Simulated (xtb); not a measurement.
xtb input (GFN2-xTB):

```bash
xtb mol.xyz --gfn 2 --sp --chrg 0 --uhf 1
```
mol.xyz:
```
3

Y      0.28427316     0.17044935     0.07389960
F     -0.99811462     0.73578155    -1.23881457
F     -0.23373574    -1.47439538     0.91858298
```

End of the output:

```
         :::::::::::::::::::::::::::::::::::::::::::::::::::::
         ::                     SUMMARY                     ::
         :::::::::::::::::::::::::::::::::::::::::::::::::::::
         :: total energy             -10.776831980139 Eh    ::
         :: gradient norm              0.007892844441 Eh/a0 ::
         :: HOMO-LUMO gap              0.792572663304 eV    ::
         ::.................................................::
         :: SCC energy               -10.784790185895 Eh    ::
         :: -> isotropic ES            0.036411084511 Eh    ::
         :: -> anisotropic ES          0.003238695343 Eh    ::
         :: -> anisotropic XC         -0.001904172651 Eh    ::
         :: -> dispersion             -0.001093309520 Eh    ::
         :: repulsion energy           0.007958205756 Eh    ::
         :: add. restraining           0.000000000000 Eh    ::
         :: total charge              -0.000000000281 e     ::
         :::::::::::::::::::::::::::::::::::::::::::::::::::::

           -------------------------------------------------
          |                Property Printout                |
           -------------------------------------------------

    * Orbital Energies and Occupations

         #    Occupation            Energy/Eh            Energy/eV
      -------------------------------------------------------------
         1        2.0000           -0.8715993             -23.7174
         2        2.0000           -0.8362365             -22.7552
         3        2.0000           -0.5602028             -15.2439
         4        2.0000           -0.5124009             -13.9431
         5        2.0000           -0.5066240             -13.7859
         6        2.0000           -0.5028504             -13.6833
         7        2.0000           -0.5008811             -13.6297
         8        2.0000           -0.5006814             -13.6242
         9        1.0000           -0.4020764             -10.9411 (HOMO)
        10        0.0000           -0.3729499             -10.1485 (LUMO)
        11                         -0.3714140             -10.1067
        12                         -0.3704434             -10.0803
        13                         -0.3565116              -9.7012
        14                         -0.3261072              -8.8738
        15                         -0.0689227              -1.8755
        16                          0.2207657               6.0073
        17                          0.3558570               9.6834
      -------------------------------------------------------------
                  HL-Gap            0.0291265 Eh            0.7926 eV
             Fermi-level           -0.4195028 Eh          -11.4153 eV

     #   Z          covCN         q      C6AA      α(0)
     1  39 Y        1.258     0.563  1039.064   115.127
     2   9 F        0.629    -0.282    12.147     4.112
     3   9 F        0.629    -0.282    12.147     4.112

 Mol. C6AA /au·bohr⁶  :       1420.366533
 Mol. C8AA /au·bohr⁸  :     217946.813017
 Mol. α(0) /au        :        123.351620

Wiberg/Mayer (AO) data.
largest (>0.10) Wiberg bond orders for each atom

 ---------------------------------------------------------------------------
     #   Z sym  total        # sym  WBO       # sym  WBO       # sym  WBO
 ---------------------------------------------------------------------------
     1  39 Y    2.065 --     2 F    1.033     3 F    1.033
     2   9 F    1.171 --     1 Y    1.033     3 F    0.139
     3   9 F    1.171 --     1 Y    1.033     2 F    0.139
 ---------------------------------------------------------------------------

Topologies differ in total number of bonds
Writing topology from bond orders to xtbtopo.mol

molecular dipole:
                 x           y           z       tot (Debye)
 q only:        0.958       0.575       0.249
   full:        1.263       0.757       0.328       3.834
molecular quadrupole (traceless):
                xx          xy          yy          xz          yz          zz
 q only:        1.632       0.734      -1.035      -1.478       3.456      -0.598
  q+dip:        1.998       0.911      -1.259      -1.784       4.198      -0.739
   full:        2.343       0.763      -1.658      -2.709       5.724      -0.685

           -------------------------------------------------
          | TOTAL ENERGY              -10.776831980139 Eh   |
          | GRADIENT NORM               0.007892844441 Eh/α |
          | HOMO-LUMO GAP               0.792572663304 eV   |
           -------------------------------------------------

------------------------------------------------------------------------
------------------------------------------------------------------------
 total:
Note: The following floating-point exceptions are signalling: IEEE_INVALID_FLAG IEEE_UNDERFLOW_FLAG IEEE_DENORMAL
normal termination of xtb
 SCF:
```
